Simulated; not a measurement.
Reactions of CH5BBrN, SMILES `CB(N)Br`.

Isolated molecules relaxed with PBE0-D4/def2-TZVP; ΔE leaves out vibrations. CBS: MP2 limit from def2 TZ/QZ plus the TZ coupled-cluster correction, frozen cores. This one scheme is used for every species. Double bonds are as drawn, so ΔE can hold a change between cis and trans. Functionals use def2-TZVPP. For Br, Se outer-core shells are correlated without core-valence functions, which leaves a few kJ/mol of doubt a bond. Scalar relativity is left out up to krypton. One conformer a species, not always the lowest.

| reaction | CCSD(T)/CBS(def2) (kcal/mol) |
| --- | --- |
| `CB(N)Br` + H₂S → `CB(S)Br` + NH₃ | ? |
| `CB(N)Br` + `OB([SiH3])Cl` → `CB(N)B(O)Cl` + `[SiH3]Br` | -1.4 |
| `CB(N)Br` + `NB(Cl)O[SiH3]` → `NB(Br)O[SiH3]` + `CB(N)Cl` | -2.0 |
| `CB(N)Br` + HCl → `CB(Cl)Br` + NH₃ | 10.4 |
| `CB(N)Br` + CH₃OH → `COB(C)Br` + NH₃ | -4.0 |
| `CB(N)Br` + `CF` → `CB(Br)CF` + NH₃ | ? |
| `CB(N)Br` + `FCN[SiH3]` → `CB(Br)CF` + `NN[SiH3]` | ? |
| `CB(N)Br` + `BN[SiH3]` → `BNB(C)N` + `[SiH3]Br` | -9.2 |
| `CB(N)Br` + `C/N=C/[SeH]` → `C/N=C\[Se]C` + `NBBr` | 9.1 |
| `CB(N)Br` → `NBCBr` | 31.5 |

(1) Fill in the missing values. (Best estimate.)

Largest T1 diagnostic: 0.013, for `OB([SiH3])Cl`.

## Answers

(1) Computed: `CB(N)Br` + H₂S → `CB(S)Br` + NH₃: +11.8 kcal/mol; `CB(N)Br` + `CF` → `CB(Br)CF` + NH₃: +30.0 kcal/mol; `CB(N)Br` + `FCN[SiH3]` → `CB(Br)CF` + `NN[SiH3]`: +66.6 kcal/mol.

Wall-clock times of runs on species here (2 to 13 atoms): PBE0-D4/def2-TZVPP single point (24 runs), 0.2 to 5.5 s each on 2 to 4 threads; PBE0-D4/def2-TZVP vibrational analysis (21 runs), 1.5 s to 5.1 min each on 2 to 4 threads, plus one NVIDIA H100 GPU for one of the runs. They ran on various AMD EPYC and Arm Neoverse processors (where recorded). Some hosts and some GPUs were shared with other jobs. The program was a development build.
